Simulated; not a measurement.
The hassium ion Hs+, configuration [Rn] 5f12 6d5 7s2 7p2 (not the ground configuration).

All-electron calculation, scalar-relativistic Kohn-Sham, PBEsol, spin-polarised, spherical densities, finite nucleus; open shells are filled with parallel spins first (spin-orbit coupling, left out, can overturn this in heavy ions); Fermi nuclear charge, rms radius 5.97 fm (estimated from 0.836 A^(1/3) + 0.57 fm). Program: a radial shooting solver on a logarithmic mesh with Libxc functionals.

Energy parts (eV):
| part | energy |
|---|---|
| total | -1156797.66 |
| kinetic | 1485523.53 |
| electron-nucleus | -3039167.25 |
| Hartree | 413864.97 |
| exchange-correlation | -17018.93 |

Orbitals (lengths in bohr, moments of r in powers of bohr; <r^-3> diverges for s and p1/2; r(max) is where P^2 peaks):
orbital  occ.  eigenvalue (eV)   <1/r>  <r^-3>    r(max)
1s up       1        -174104.4   170.5       -  0.005806
1s down     1        -174104.4   170.5       -  0.005806
2s up       1        -34840.99   40.29       -   0.03684
2s down     1        -34840.77   40.29       -   0.03684
2p up       3        -26859.37   29.84   97390   0.03348
2p down     3        -26859.16   29.84   97390   0.03347
3s up       1        -9262.913   14.50       -    0.1060
3s down     1        -9262.352   14.50       -    0.1060
3p up       3        -7120.883   11.65   25220    0.1133
3p down     3        -7120.272   11.65   25220    0.1133
3d up       5        -5715.008   10.55    2337   0.09360
3d down     5        -5714.438   10.55    2337   0.09360
4s up       1        -2609.758   6.352       -    0.2348
4s down     1        -2609.264   6.352       -    0.2348
4p up       3        -1915.212   5.268    7200    0.2598
4p down     3        -1914.775   5.268    7199    0.2598
4d up       5        -1379.819   4.727   625.7    0.2624
4d down     5        -1379.319   4.727   625.7    0.2624
4f up       7        -867.5956   4.377   146.5    0.2218
4f down     7        -866.9481   4.378   146.5    0.2218
5s up       1        -672.9068   2.995       -    0.4704
5s down     1        -671.2282   2.997       -    0.4702
5p up       3        -443.6710   2.486    2005    0.5341
5p down     3        -441.7634   2.487    2008    0.5340
5d up       5        -251.5504   2.119   152.4    0.5889
5d down     5        -249.5267   2.120   152.6    0.5887
5f up       7         -74.1706   1.671   24.74    0.6627
5f down     5         -71.8673   1.677   24.92    0.6621
6s up       1        -132.4023   1.349       -    0.9431
6s down     1        -129.6733   1.356       -    0.9410
6p up       3         -71.6375   1.055   392.8     1.136
6p down     3         -68.1989   1.062   400.5     1.130
6d up       5         -23.9234  0.7446   18.57     1.465
6d down     0         -20.0851  0.7413   18.53     1.459
7s up       1         -21.7792  0.5412       -     2.117
7s down     1         -18.4780  0.5264       -     2.142
7p up       2         -10.6201  0.3863   48.24     2.848
7p down     0          -8.2875  0.3629   40.33     2.946

The highest occupied level is 7p up at -10.620 eV. The configuration is held as typed, so some empty levels lie below it. Spin moment in Bohr magnetons: 9.

The calculation behind this took 0.48 s of wall time on one thread (processor not recorded).
